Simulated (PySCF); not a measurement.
## Telling isomers of C₉H₁₃P apart by NMR

PySCF 2.14.0 with density-fitted response routines calculation with geometry: GFN2-xTB and shieldings: GIAO PBE0/pcSseg-1; in vacuum, relativity neglected, single conformer, one averaged value for each set of equivalent atoms.

Scale: 1H (31.72 ppm), 13C (186.93 ppm) vs TMS (reference shieldings calculated alike). Splittings of carbon signals by F and P are missing where no couplings were computed. Where no couplings were computed, multiplicities follow the n + 1 count of equivalent neighbours, and m marks all less simple cases (inequivalent or close neighbours, rings, F or P nearby). Shifts are as computed. Against solution values, carbons near 30 ppm lie about +3 ppm off and those near 130 ppm about +5 ppm. Of 1211 compounds with measured shifts, 218 miss one by over three times the rms of a fit or turn the order of signals round; such compounds aren't used in these exercises.

(1) Tabulate the signals of `C=Cc1c(C)c(C)cp1C`, `CC(C)(C)c1ccccp1`, `Cc1cccpc1C(C)C` and their relative energies.

(2) What is the quickest way to tell C=Cc1c(C)c(C)cp1C from CC(C)(C)c1ccccp1?

(3) What is the quickest way to tell CC(C)(C)c1ccccp1 from Cc1cccpc1C(C)C?

(4) What is the quickest way to tell C=Cc1c(C)c(C)cp1C from Cc1cccpc1C(C)C?

Answers

(1) 
```json
{"SMILES": "C=Cc1c(C)c(C)cp1C", "carbon types": "3×C 2×CH 1×CH2 3×CH3", "δC": "160.5, 157.2, 148.4, 142.2, 138.1, 121.0, 20.9, 16.2, 15.5", "δH": "7.09 (m, 1H), 6.66 (m, 1H), 5.73 (m, 1H), 5.33 (m, 1H), 2.21 (s, 3H), 2.15 (s, 3H), 1.20 (m, 3H)", "E rel. (kcal/mol)": "18.9"}
{"SMILES": "CC(C)(C)c1ccccp1", "carbon types": "2×C 4×CH 3×CH3", "δC": "197.0, 164.4, 137.2, 136.1, 133.8, 40.4, 34.8", "δH": "9.14 (m, 1H), 8.32 (m, 1H), 8.04 (m, 1H), 7.79 (m, 1H), 1.52 (s, 9H)", "E rel. (kcal/mol)": "0.6"}
{"SMILES": "Cc1cccpc1C(C)C", "carbon types": "2×C 4×CH 3×CH3", "δC": "194.1, 163.2, 143.5, 137.3, 136.0, 37.0, 30.6, 25.6", "δH": "9.07 (m, 1H), 7.91 (m, 1H), 7.55 (m, 1H), 3.27 (m, 1H), 2.61 (s, 3H), 1.54 (d, 6H)", "E rel. (kcal/mol)": "0.0"}
```

Energies are electronic energies at PBE0/pcSseg-1 on these geometries, without zero-point or thermal terms, each for the one conformer computed, which needn't be the lowest.

(2) Count the carbon signals: 9 against 7. The first has a terminal =CH2 carbon at 121.0 ppm, the second a quaternary sp3 carbon on an aromatic ring (C) at 40.4 ppm. Their most deshielded carbons lie at 160.5 and 197.0 ppm. In the proton spectra the most deshielded non-exchanging signals are 7.09 (m, 1H) and 9.14 (m, 1H).

(3) Count the carbon signals: 7 against 8. The first has a quaternary sp3 carbon on an aromatic ring (C) at 40.4 ppm, the second an sp3 CH on an aromatic ring at 37.0 ppm. Their most deshielded carbons lie at 197.0 and 194.1 ppm.

(4) Count the carbon signals: 9 against 8. The first has a terminal =CH2 carbon at 121.0 ppm, the second an sp3 CH on an aromatic ring at 37.0 ppm. Their most deshielded carbons lie at 160.5 and 194.1 ppm. In the proton spectra the most deshielded non-exchanging signals are 7.09 (m, 1H) and 9.07 (m, 1H).

Run times: 3 timed runs behind this (PBE0/pcSseg-1 NMR shielding; inputs of 23 atoms) took 49 s to 3.2 min of wall time each, on one thread of Arm Neoverse V2 (where recorded). Some hosts were shared with other jobs.
